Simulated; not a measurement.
Values are calculated unless marked as measured or tabulated.
Species: Tm2+. Configuration: [Kr] 4d10 4f13 5s2 5p5.75 6p0.25 (fractional occupations, a model configuration).

Level of theory: scalar-relativistic Kohn-Sham, MS2 meta-GGA, spin-polarised, spherical densities, finite nucleus; open shells are filled with parallel spins first (spin-orbit coupling, left out, can overturn this in heavy ions); meta-GGA in the generalised Kohn-Sham scheme; Fermi nuclear charge, rms radius 5.2256 fm (a radial shooting solver on a logarithmic mesh with Libxc functionals).

Energy parts (Ry):
| part | energy |
|---|---|
| total | -27129.1756 |
| kinetic | 29483.3931 |
| electron-nucleus | -66598.2337 |
| Hartree | 10553.3666 |
| exchange-correlation | -567.7015 |

Orbitals (lengths in bohr, moments of r in powers of bohr; <r^-3> diverges for s and p1/2; r(90%) holds 90 % of the orbital's charge):
| orbital | occ. | eigenvalue (Ry) | r(90%) | <r^-3> |
|---|---|---|---|---|
| 1s up | 1 | -4361.328 | 0.0363 | - |
| 1s down | 1 | -4361.326 | 0.0363 | - |
| 2s up | 1 | -737.4559 | 0.131 | - |
| 2s down | 1 | -737.4542 | 0.131 | - |
| 2p up | 3 | -650.8538 | 0.123 | 15120 |
| 2p down | 3 | -650.8516 | 0.123 | 15120 |
| 3s up | 1 | -167.0709 | 0.323 | - |
| 3s down | 1 | -167.0479 | 0.323 | - |
| 3p up | 3 | -140.7412 | 0.329 | 3278 |
| 3p down | 3 | -140.7144 | 0.329 | 3279 |
| 3d up | 5 | -108.3364 | 0.311 | 432.6 |
| 3d down | 5 | -108.3113 | 0.311 | 432.7 |
| 4s up | 1 | -34.07030 | 0.714 | - |
| 4s down | 1 | -34.00038 | 0.714 | - |
| 4p up | 3 | -25.40813 | 0.768 | 736.8 |
| 4p down | 3 | -25.33822 | 0.768 | 736.3 |
| 4d up | 5 | -13.91478 | 0.859 | 82.06 |
| 4d down | 5 | -13.84303 | 0.860 | 81.98 |
| 5s up | 1 | -5.15284 | 1.77 | - |
| 5s down | 1 | -5.10415 | 1.78 | - |
| 5p up | 3 | -3.18772 | 2.14 | 89.91 |
| 5p down | 2.75 | -3.14631 | 2.14 | 89.19 |
| 4f up | 7 | -1.44613 | 1.39 | 11.48 |
| 4f down | 6 | -1.37797 | 1.40 | 11.41 |
| 6s up | 0 | -1.16285 | 4.70 | - |
| 6s down | 0 | -1.12391 | 4.62 | - |
| 5d up | 0 | -1.07377 | 3.70 | 3.881 |
| 5d down | 0 | -1.04128 | 3.66 | 3.885 |
| 6p up | 0.25 | -0.81902 | 5.89 | 10.38 |
| 6p down | 0 | -0.76768 | 5.79 | 11.09 |

The highest occupied level is 6p up at -11.143 eV. The configuration is held as typed, so some empty levels lie below it. The density falls to 0.001 e/bohr^3 at r = 3.51 bohr. Spin moment in Bohr magnetons: 1.5. The spin density at the nucleus is -0.542 e/bohr^3 (1s -0.118, 2s -0.240, 3s -4.311, 4s 1.872, 5s 2.256). Summed over all electrons, <r^2> = 40.26 bohr^2, which gives a Langevin (diamagnetic) susceptibility term of -31.9 x 10^-6 cm^3/mol. The electron density at the nucleus is 1.002e+06 e/bohr^3 (large components only).

The run behind this needed 0.31 s of wall time on one thread (processor not recorded).
